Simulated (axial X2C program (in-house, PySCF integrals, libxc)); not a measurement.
# Photoelectron levels of TsCl by EOM-IP-CCSD

Computed with an in-house all-electron X2C program for linear molecules (integrals from PySCF): two-component X2C with atomic mean-field Coulomb and Gaunt terms, Gaussian nuclei, basis Ts dyall-cv3z, Cl dyall-av3z with contracted cores.

R = 2.570 Å (0.960 times 2.677 Å, the PBE0 minimum at charge 0 for the lowest determinant).

Vertical ionisation energies of TsCl to the states of TsCl⁺:

```
Ω of TsCl⁺  vertical IE (eV)  above lowest (cm⁻¹)                   ionised spinor  one-hole weight
       3/2             7.978                    0             83% Ts pπ, 12% Cl pπ             0.96
       1/2            10.419                19689             82% Cl pπ, 12% Cl pσ             0.92
       3/2            10.787                22657             87% Cl pπ, 11% Ts pπ             0.92
       1/2            11.107                25233  62% Cl pσ, 16% Cl pπ, 10% Ts pπ             0.86
```

This point took 18 s on 1 thread of Arm Neoverse N1, on a shared host.

Reference electrons by ω block (each with its −ω partner): 1/2: 37, 3/2: 20, 5/2: 8, 7/2: 2. 14 electrons of TsCl correlated (inner shells frozen), 94 natural virtual spinors (a truncated set); levels can be off by some tenths of an eV. Roots sought by Ω: (1/2: 4, 3/2: 3, 5/2: 1); rows need 60 % one-particle weight and stop where some Ω has no more roots. Missing are any skipped roots, higher Ω and states of a further excitation; these come out far too high here and may in truth be low or lowest. T1 of the reference 0.011 (Lee–Taylor). Number of frozen shells: Ts 6 s, 5 p, 4 d, 2 f; Cl 2 s, 1 p.
